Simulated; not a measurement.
Results of a calculation; reference values are marked as such.
Species: neutral lead. Configuration: [Hg] 6p2 (the NIST ground configuration).

Level of theory: scalar-relativistic Kohn-Sham, PBE, spin-polarised, spherical densities, finite nucleus; open shells are filled with parallel spins first (spin-orbit coupling, left out, can overturn this in heavy ions); Fermi nuclear charge, rms radius 5.5012 fm (a radial shooting solver on a logarithmic mesh with Libxc functionals).

Energy parts (hartree):
total: -20876.0816
kinetic: 23578.1787
electron-nucleus: -52107.7928
Hartree: 8039.8721
exchange-correlation: -386.3396

Orbitals (lengths in bohr, moments of r in powers of bohr):
orbital,occ.,eigenvalue (hartree),<1/r>,<r^4>
1s up,1,-3236.656,101.3,3.537e-07
1s down,1,-3236.656,101.3,3.537e-07
2s up,1,-578.9608,23.79,0.00005104
2s down,1,-578.9607,23.79,0.00005104
2p up,3,-496.8300,20.91,0.00004235
2p down,3,-496.8296,20.91,0.00004235
3s up,1,-138.9808,8.818,0.001831
3s down,1,-138.9804,8.818,0.001831
3p up,3,-115.4161,7.979,0.002043
3p down,3,-115.4157,7.979,0.002043
3d up,5,-91.32232,7.488,0.001568
3d down,5,-91.32200,7.488,0.001568
4s up,1,-31.45991,3.797,0.03997
4s down,1,-31.45935,3.797,0.03997
4p up,3,-23.73333,3.414,0.05370
4p down,3,-23.73272,3.414,0.05370
4d up,5,-14.77218,3.069,0.07224
4d down,5,-14.77148,3.069,0.07224
5s up,1,-5.28863,1.597,0.9595
5s down,1,-5.28708,1.597,0.9590
4f up,7,-4.87904,2.675,0.1191
4f down,7,-4.87821,2.675,0.1190
5p up,3,-3.14991,1.365,1.731
5p down,3,-3.14837,1.365,1.724
5d up,5,-0.77643,1.004,7.113
5d down,5,-0.76918,1.011,6.749
6s up,1,-0.45492,0.5491,59.57
6s down,1,-0.41755,0.5580,57.29
6p up,2,-0.14477,0.3795,293.2
6p down,0,-0.09957,0.3786,317.6

The highest occupied level is 6p up at -3.939 eV. The density falls to 0.001 e/bohr^3 at r = 4.74 bohr. Spin moment in Bohr magnetons: 2. The electron density at the nucleus is 2.955e+06 e/bohr^3 (large components only). Summed over all electrons, <r^2> = 73.61 bohr^2, which gives a Langevin (diamagnetic) susceptibility term of -58.3 x 10^-6 cm^3/mol. The spin density at the nucleus is -11.98 e/bohr^3 (1s -0.41, 2s 0.16, 3s 0.14, 4s 0.03, 5s 0.51, 6s -12.41). For comparison, the ionisation energy in NIST's Atomic Spectra Database is 7.417 eV (measured). In exact Kohn-Sham theory the highest level is minus the ionisation energy, but local and semilocal functionals leave it too shallow, through self-interaction and a potential that decays too fast; potentials with the right tail come closer.

Time and hardware: the run behind this needed 0.42 s on one thread (processor not recorded).
